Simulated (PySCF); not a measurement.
Field gradients from PBE0/pcSseg-1 densities (PySCF, non-relativistic) at GFN2-xTB geometries, isolated species, one conformer each; χzz is the principal value of largest magnitude, with Q(14N) = 0.02044 b, Q(17O) = −0.0256 b. GFN2-xTB bond lengths can be off by several hundredths of an ångström, more for odd bonds, and the gradients follow them. A larger basis could move these couplings by a tenth or more.

(1) Rank these 14N sites by the size of the quadrupole coupling, smallest first.
A. N4 (pyridine-type nitrogen) in `[CH2:1]=[CH:2][c:3]1[n:4][cH:5][c:6]([CH3:7])[n:8][n:9]1`
B. The pyrrole-type nitrogen of `Cc1cn(C)c(F)p1`
C. N8 (pyrrole-type nitrogen) in `[CH:1]#[C:2][c:3]1[c:4]([CH3:5])[n:6][n:7][n:8]1[CH3:9]`
D. N6 (pyridine-type nitrogen) in `[CH2:1]=[CH:2][c:3]1[cH:4][n:5][n:6][n:7][c:8]1[CH3:9]`
E. The pyridine-type nitrogen of `COc1cc(C(F)(F)F)on1`
F. N9 (pyridine-type nitrogen) in `[CH:1]#[C:2][CH2:3][n:4]1[n:5][cH:6][c:7]([CH3:8])[n:9]1`

(2) Rank these 17O sites by the size of the quadrupole coupling, smallest first.
A. O9 (alcohol oxygen) in `[NH2:1][C:2](=[O:3])[SiH2:4][C@H:5]([SiH3:6])[CH2:7][CH2:8][OH:9]`
B. The ether oxygen of `C/C=N/C=C/OC(F)(F)F`
C. O9 (carbonyl oxygen) in `[CH3:1][CH2:2]/[C:3]([CH3:4])=[C:5](\[O:6][CH3:7])[C:8](=[O:9])[Cl:10]`

## Answers

(1) C (2.925 MHz), B (3.136 MHz), F (4.936 MHz), A (5.433 MHz), E (6.071 MHz), D (6.558 MHz).

(2) C (9.364 MHz), B (11.38 MHz), A (12.05 MHz).

All sites together:

```tsv
nucleus	site	Vzz (au)	η	χzz (MHz)
14N	the pyridine-type nitrogen of COc1cc(C(F)(F)F)on1	1.264	0.69	6.071
14N	N8 (pyrrole-type nitrogen) in [CH:1]#[C:2][c:3]1[c:4]([CH3:5])[n:6][n:7][n:8]1[CH3:9]	-0.609	0.31	-2.925
14N	N6 (pyridine-type nitrogen) in [CH2:1]=[CH:2][c:3]1[cH:4][n:5][n:6][n:7][c:8]1[CH3:9]	-1.365	0.08	-6.558
14N	N9 (pyridine-type nitrogen) in [CH:1]#[C:2][CH2:3][n:4]1[n:5][cH:6][c:7]([CH3:8])[n:9]1	-1.028	0.45	-4.936
14N	the pyrrole-type nitrogen of Cc1cn(C)c(F)p1	-0.653	0.27	-3.136
14N	N4 (pyridine-type nitrogen) in [CH2:1]=[CH:2][c:3]1[n:4][cH:5][c:6]([CH3:7])[n:8][n:9]1	-1.131	0.46	-5.433
17O	O9 (carbonyl oxygen) in [CH3:1][CH2:2]/[C:3]([CH3:4])=[C:5](\[O:6][CH3:7])[C:8](=[O:9])[Cl:10]	-1.557	0.31	9.364
17O	O9 (alcohol oxygen) in [NH2:1][C:2](=[O:3])[SiH2:4][C@H:5]([SiH3:6])[CH2:7][CH2:8][OH:9]	-2.003	0.81	12.05
17O	the ether oxygen of C/C=N/C=C/OC(F)(F)F	1.892	0.65	-11.38
```

Run times: 9 timed runs behind this (PBE0/pcSseg-1 NMR shielding; inputs of 15 to 22 atoms) needed 22 to 94 s of wall time each (median 30 s), on one thread of various Arm Neoverse and Intel Xeon processors (where recorded). Some hosts were shared with other jobs.
